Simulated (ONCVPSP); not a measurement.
**Configuration tests for protactinium (ONCV)**

| Property | Result |
| --- | --- |
| Element | Pa |
| Generator | ONCVPSP 4.0.1 |
| Type | optimised norm-conserving Vanderbilt (ONCV) |
| Functional | LDA (Perdew-Zunger) |
| Relativity | scalar-relativistic |
| Frozen core | [Xe] 4f14 5d10 |
| Valence charge | 13 |
| Reference configuration | 5f2 6s2 6p6 6d1 7s2 |
| Partial waves | 6s+7s: rc 2.30 bohr, ncon 4, nbas 7, qcut 4.3 1/bohr, 2 projectors; 6p: rc 3.20 bohr, ncon 4, nbas 8, qcut 3.9 1/bohr, 3 projectors, debl 2 Ha; 6d: rc 3.95 bohr, ncon 4, nbas 9, qcut 4.6 1/bohr, 1 projector; 5f: rc 1.90 bohr, ncon 4, nbas 9, qcut 8.2 1/bohr, local |
| Local potential | the f channel |
| Core correction | Teter function, fcfact 1.75, rcfact 1.1 |

Energies are relative to the spin-unpolarised reference configuration 5f2 6s2 6p6 6d1 7s2; without spin polarisation the order of configurations can differ from experiment. Not all tests gave a result: 1 of 4 tests not solved or not reliable.

| valence configuration | charge | ΔE all-electron (eV) | error AE − PS (meV) |
| --- | --- | --- | --- |
| 5f2 6s2 6p6 6d1 7s1 | +1 | 6.806 | -3.5 |
| 5f2 6s2 6p6 6d1 7s0 | +2 | 18.923 | -8.7 |
| 5f1 6s2 6p6 6d2 7s2 | 0 | 1.039 | +129 |

Note: ghosts flagged at negative energy: s at -11.2 eV; GHOST(+) flagged for p at 90.1 eV. A true bound ghost makes a file unfit for plane-wave use.

Cost: the ONCVPSP run behind this took 5.7 s of wall time on one thread (processor not recorded).
